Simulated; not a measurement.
Reactions of CH$_{9}$FSi$_{3}$, SMILES `C[SiH2][SiH](F)[SiH3]`.

Computed with an electronic-structure code on PBE0-D4/def2-TZVP structures; ΔE is electronic, products minus reactants. CCSD(T)/CBS is the MP2 limit (def2-TZVPP, def2-QZVPP) plus CCSD(T) − MP2 in def2-TZVPP, frozen cores. This one scheme is used for every species. For Ga outer-core shells are correlated without core-valence functions, which leaves a few kJ/mol of doubt a bond. Scalar relativity is left out up to krypton. Each species was taken in one conformer, which may not be the lowest.

```json
{"reaction": "`C[SiH2][SiH](F)[SiH3]` + `[CH3][GaH][F]` → `[CH3][Ga]([CH3])[F]` + `F[SiH]([SiH3])[SiH3]`", "MP2/CBS(def2) (kJ/mol)": "-3"}
{"reaction": "`C[SiH2][SiH](F)[SiH3]` + `OC=S` → `F[SiH]([SiH3])OC=S` + `C[SiH3]`", "MP2/CBS(def2) (kJ/mol)": "-105"}
{"reaction": "`C[SiH2][SiH](F)[SiH3]` + `NC(O)(O)F` → `OC(O)(F)N[SiH3]` + `C[SiH2][SiH2]F`", "MP2/CBS(def2) (kJ/mol)": "-51"}
{"reaction": "`C[SiH2][SiH](F)[SiH3]` + `CCS` → `CCS[SiH2]C` + `F[SiH2][SiH3]`", "MP2/CBS(def2) (kJ/mol)": "-73"}
{"reaction": "`C[SiH2][SiH](F)[SiH3]` + `S[SiH]1CO1` → `[SiH3]S[SiH]1CO1` + `C[SiH2][SiH2]F`", "MP2/CBS(def2) (kJ/mol)": "-73"}
{"reaction": "`C[SiH2][SiH](F)[SiH3]` + `CBS` → `CBS[SiH2]C` + `F[SiH2][SiH3]`", "MP2/CBS(def2) (kJ/mol)": "-71"}
{"reaction": "`C[SiH2][SiH](F)[SiH3]` + H₂S → `F[SiH]([SiH3])S` + `C[SiH3]`", "MP2/CBS(def2) (kJ/mol)": "-82"}
{"reaction": "`C[SiH2][SiH](F)[SiH3]` + H–F → `F[SiH](F)[SiH3]` + `C[SiH3]`", "MP2/CBS(def2) (kJ/mol)": "-152"}
{"reaction": "`C[SiH2][SiH](F)[SiH3]` + HCl → `F[SiH]([SiH3])Cl` + `C[SiH3]`", "MP2/CBS(def2) (kJ/mol)": "-118"}
{"reaction": "`C[SiH2][SiH](F)[SiH3]` + H–F → `C[SiH2][SiH](F)F` + SiH₄", "MP2/CBS(def2) (kJ/mol)": "-153"}
```

Problem. Give the CCSD(T)/CBS values in the same order. (Best estimate.)

Solution. Computed: -3, -98, -42, -62, -63, -60, -73, -148, -108, -149 kJ/mol.

Largest T1 diagnostic: 0.018, for `OC=S`.

Wall times of runs on species here (2 to 15 atoms): PBE0-D4/def2-TZVPP single point (25 runs), 0.15 to 5 s each on 2 to 4 threads, plus one NVIDIA H100 GPU for 2 of the runs; PBE0-D4/def2-TZVP vibrational analysis (21 runs), 1.2 s to 4.5 min each on 2 to 4 threads. They ran on various AMD EPYC, Arm Neoverse and Intel Xeon processors (where recorded). Some hosts and some GPUs were shared, so the times are rough. The program was a development build.
